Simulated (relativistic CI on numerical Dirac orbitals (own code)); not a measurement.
**Bk XVI: q coefficients and field-shift factors**

Method of calculation: Dirac-Coulomb-Breit CI, separate exchange-only KLI orbitals for each configuration, derivatives by finite differences, unscaled Slater integrals, QED left out (own radial code, finite nucleus).

Configuration list (outside the closed core [Xe] 4f14 5d10): 5f2.6s2, 5f.6s2.6p, 5f2.6s.6p, 5f4, 5f3.6s, 5f.6s.6p2, 6s2.6p2, 6s.6p3, 5f2.6p2, 5f.6p3. Double excitations out of closed p, d and f shells are left out; levels of such configurations are missing from the list, as are those of other unlisted configurations, and high levels can miss mixing partners.

With x = (α/α₀)² − 1 an excitation energy changes as ω = ω₀ + qx; K = 2q/ω₀ is the relative enhancement. Terms are leading LS components, so labels can repeat. The field-shift factor is F = δν/δ⟨r²⟩ for the transition from the lowest level.

Lowest level 6s2.6p2 3P_0.

```csv
Level,ω₀ (cm⁻¹),q (cm⁻¹),K,F (GHz/fm²)
5f.6s2.6p 3G_3,21480.2,381400,35.5,-278
5f.6s2.6p 3F_2,29518.3,404500,27.4,-295
5f.6s2.6p 3D_3,43148.2,404100,18.7,-278
5f.6s2.6p 3G_4,43867.4,441500,20.1,-307
5f2.6s2 3H_4,59596.5,755400,25.3,-555
5f2.6s2 3F_2,70696.7,758800,21.5,-556
5f2.6s2 3H_5,74033.8,785400,21.2,-562
5f2.6s2 3F_3,81432.2,778700,19.1,-557
5f2.6s2 1G_4,82935.9,761600,18.4,-544
5f2.6s2 3H_6,86644.2,793100,18.3,-557
5f2.6s2 1D_2,97424.3,778900,16,-557
5f2.6s2 3F_4,97824.2,796400,16.3,-553
5f2.6s2 3P_0,99447.2,766800,15.4,-558
```

At this charge transitions that keep the count of f electrons are usually good to a few per cent. Terms inside the open d or f shell come out 10 to 20 % too wide with unscaled integrals. Levels and lines within the n = 5 or 6 shells can be off by up to 10 % or somewhat more, and those that change n by about 2 %, since core polarisation is missing. Levels that differ in their count of f electrons can be misplaced by several ten thousand cm⁻¹, since the correlation energy of f electrons is missing or only estimated; rates across such gaps can be off by orders of magnitude.
